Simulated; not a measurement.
`BOC[SiH2]Cl` + `[NH2][ZnH]` → `[BH2][Zn][NH2]` + `OC[SiH2]Cl`  (formal exchange of groups at a B–O bond)

Computed with an electronic-structure code on PBE0-D4/def2-TZVP structures; ΔE is electronic, products minus reactants. CCSD(T)/CBS adds triple-zeta CCSD(T) − MP2 to the extrapolated MP2 energy (def2 sets, frozen cores). Functionals use def2-TZVPP. Scalar relativity is left out up to krypton. One conformer a species, not always the lowest.

```csv
level,ΔE (kJ/mol)
B2PLYP,171.2
PBE0,160.7
HF/def2-TZVPP,177.7
MP2/def2-QZVPP,169.1
```

(1) What does CCSD(T)/CBS give? (Best estimate.)

Largest T1 diagnostic among the species: 0.016.

Answers

(1) The program gave: +164.6 kJ/mol. The listed levels differ from it by 6.6, -3.9, 13.1, 4.5 kJ/mol.

From PBE to PBE0 (25 % exact exchange), in def2-TZVPP and without D4, ΔE moves by +4.2 kJ/mol. In def2-TZVPP, CCSD(T) changes the Hartree–Fock value by −7.9 kJ/mol (the triples alone add +0.5 kJ/mol) and MP2 changes it by −5.8 kJ/mol.

CCSD(T)/CBS has its own doubt, a few kJ/mol, so smaller differences from it don't rank the levels.

Wall-clock times of runs on species here (5 to 11 atoms): PBE0-D4/def2-TZVPP single point (4 runs), 1.3 to 4 s each; CCSD(T)/def2-TZVPP single point (2 runs), 1.8 to 2.1 min each. They ran on 2 to 4 threads of Arm Neoverse V1 or Arm Neoverse V2 (where recorded). Some hosts were shared with other jobs. The program was a development build.
